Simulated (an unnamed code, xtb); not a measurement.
PBE against B3LYP (VWN5) for Ge2H10Si2 (SMILES [SiH3][SiH]([GeH3])[GeH3]), multiplicity 1. Each level is taken at its own relaxed geometries (xtb for GFN2-xTB; the unnamed code for the rest; where no basis is named, def2-TZVP; DFT functionals carry a dispersion term only where D3 is named).

The structure compared is the lowest at B3LYP (VWN5) among those that both levels reach and that pass the checks made (modes over 15 cm⁻¹, clear bonding, no singlet with degenerate open orbitals and, where defined, T1 under 0.022 for singlets or 0.03 for open shells and <S²> within 0.1 of the pure value). Its geometry at PBE:

```xyz
14

Si     0.3695    -2.2199    -0.0154
Si    -0.0572     0.0003    -0.6474
Ge    -2.1022     0.7758     0.3307
Ge     1.7631     1.4226    -0.0120
H     -0.7581    -3.1154    -0.4260
H      0.5211    -2.2988     1.4717
H      1.6312    -2.7187    -0.6487
H     -0.1988     0.0598    -2.1416
H     -3.2999    -0.0880    -0.1364
H     -2.3799     2.2478    -0.0627
H     -2.0203     0.6952     1.8749
H      1.5169     2.8764    -0.4858
H      3.0942     0.9272    -0.6298
H      1.9203     1.4357     1.5285
```
Charge 0, spin multiplicity 1.

```json
[
 {"quantity": "C1 saddle (mode on H atoms) above the Cs minimum (kcal/mol)", "GFN2-xTB": "-", "PBE": "0.6", "B3LYP (VWN5)": "[?]"},
 {"quantity": "mean Ge–H bond (Å)", "GFN2-xTB": "1.502", "PBE": "1.549", "B3LYP (VWN5)": "[?]"},
 {"quantity": "mean Si–Ge bond (Å)", "GFN2-xTB": "2.352", "PBE": "2.396", "B3LYP (VWN5)": "[?]"},
 {"quantity": "mean Si–H bond (Å)", "GFN2-xTB": "1.467", "PBE": "1.498", "B3LYP (VWN5)": "[?]"},
 {"quantity": "mean Si–Si bond (Å)", "GFN2-xTB": "2.331", "PBE": "2.348", "B3LYP (VWN5)": "[?]"},
 {"quantity": "highest mode (cm⁻¹)", "GFN2-xTB": "2241", "PBE": "2165", "B3LYP (VWN5)": "[?]"},
 {"quantity": "harmonic zero-point energy (kcal/mol)", "GFN2-xTB": "47.45", "PBE": "48.90", "B3LYP (VWN5)": "[?]"}
]
```

**Question.** Estimate the withheld B3LYP (VWN5) values from the levels shown.

**Answer.** 
- C1 saddle (mode on H atoms) above the Cs minimum (kcal/mol), B3LYP (VWN5): 0.6
- mean Ge–H bond (Å), B3LYP (VWN5): 1.541
- mean Si–Ge bond (Å), B3LYP (VWN5): 2.402
- mean Si–H bond (Å), B3LYP (VWN5): 1.485
- mean Si–Si bond (Å), B3LYP (VWN5): 2.352
- highest mode (cm⁻¹), B3LYP (VWN5): 2221
- harmonic zero-point energy (kcal/mol), B3LYP (VWN5): 50.42

PBE − B3LYP (VWN5): C1 saddle (mode on H atoms) above the Cs minimum (kcal/mol) 0.0; mean Ge–H bond (Å) +0.007; mean Si–Ge bond (Å) -0.006; mean Si–H bond (Å) +0.013; mean Si–Si bond (Å) -0.004; highest mode (cm⁻¹) -56; harmonic zero-point energy (kcal/mol) -1.53.

A dash: that level gave no like point that passes the checks.

Energy differences are electronic, without zero-point terms. The ab initio and DFT runs are restricted. Only some starts were tried; other isomers or loose complexes may lie lower. Modes are matched by rank, not by symmetry. 

B3LYP (VWN5) is itself an approximate functional, so these are differences between two approximations. Differences are taken before rounding.
Bonds are judged by distance (1.2 times the sum of covalent radii, 1.32 for bridging hydrogen, 1.5 where pieces are held stiffly; atoms across a flat four-ring of two O, N, S or halogen bridges, and doubly bridged s-block atoms, are not joined).
